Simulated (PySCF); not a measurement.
Isomers of CH8OSSi2, one GFN2-xTB conformer each. Single-point energies are computed at PBE0/pcSseg-1 (PySCF, gas phase, no added dispersion term), electronic only.

```tsv
SMILES	GFN2-xTB relative energy (kcal/mol)
C[Si@H](O)[SiH2]S	24.0
[SiH3]CO[SiH2]S	18.1
CS[Si@@H](O)[SiH3]	26.1
C[Si@H](O)S[SiH3]	0.0
```

Conformers: `[CH3:1][Si@H:2]([OH:3])[SiH2:4][SH:5]` with C1–Si2–O3–H 54°, C1–Si2–Si4–S5 -61°, Si2–Si4–S5–H 54°; `[SiH3:1][CH2:2][O:3][SiH2:4][SH:5]` with Si1–C2–O3–Si4 -99°, C2–O3–Si4–S5 177°, O3–Si4–S5–H -3°; `[CH3:1][S:2][Si@@H:3]([OH:4])[SiH3:5]` with C1–S2–Si3–O4 179°, S2–Si3–O4–H -36°; `[CH3:1][Si@H:2]([OH:3])[S:4][SiH3:5]` with C1–Si2–O3–H -146°, C1–Si2–S4–Si5 -57°.

**Question.** What does PBE0/pcSseg-1 give for the same structures?

**Answer.** 
```tsv
SMILES	PBE0/pcSseg-1 E (Eh)	PBE0/pcSseg-1 (kcal/mol)	GFN2-xTB (kcal/mol)	point group
C[Si@H](O)S[SiH3]	-1094.85093	0.0	0.0	C1
C[Si@H](O)[SiH2]S	-1094.82191	18.2	24.0	C1
CS[Si@@H](O)[SiH3]	-1094.80474	29.0	26.1	C1
[SiH3]CO[SiH2]S	-1094.78070	44.1	18.1	C1
```

Both levels put the same isomer lowest; measured from each level's own lowest isomer, the values differ by up to 26.0 kcal/mol ([SiH3]CO[SiH2]S: 18.1 against 44.1). As drawn, the lowest has an O–H bond, which the highest lacks; the highest has an S–H bond, which the lowest lacks.

**Question.** Which frontier levels, dipoles and rotational constants go with these structures?

**Answer.** 
```json
{"SMILES": "C[Si@H](O)S[SiH3]", "HOMO (eV, PBE0/pcSseg-1)": "-7.25", "LUMO (eV)": "0.13", "dipole (D)": "1.01", "A, B, C (MHz)": "4170, 1422, 1150"}
{"SMILES": "C[Si@H](O)[SiH2]S", "HOMO (eV, PBE0/pcSseg-1)": "-7.02", "LUMO (eV)": "-0.52", "dipole (D)": "3.58", "A, B, C (MHz)": "4063, 1238, 1024"}
{"SMILES": "CS[Si@@H](O)[SiH3]", "HOMO (eV, PBE0/pcSseg-1)": "-6.76", "LUMO (eV)": "-0.56", "dipole (D)": "1.13", "A, B, C (MHz)": "2999, 1645, 1177"}
{"SMILES": "[SiH3]CO[SiH2]S", "HOMO (eV, PBE0/pcSseg-1)": "-7.22", "LUMO (eV)": "-0.09", "dipole (D)": "2.82", "A, B, C (MHz)": "6226, 942.0, 900.1"}
```

Time and hardware: 4 timed runs behind this (PBE0/pcSseg-1 NMR shielding; inputs of 13 atoms) took 26 to 58 s of wall time each, on one thread of various Arm Neoverse and Intel Xeon processors. The hosts were shared, so the times are rough.
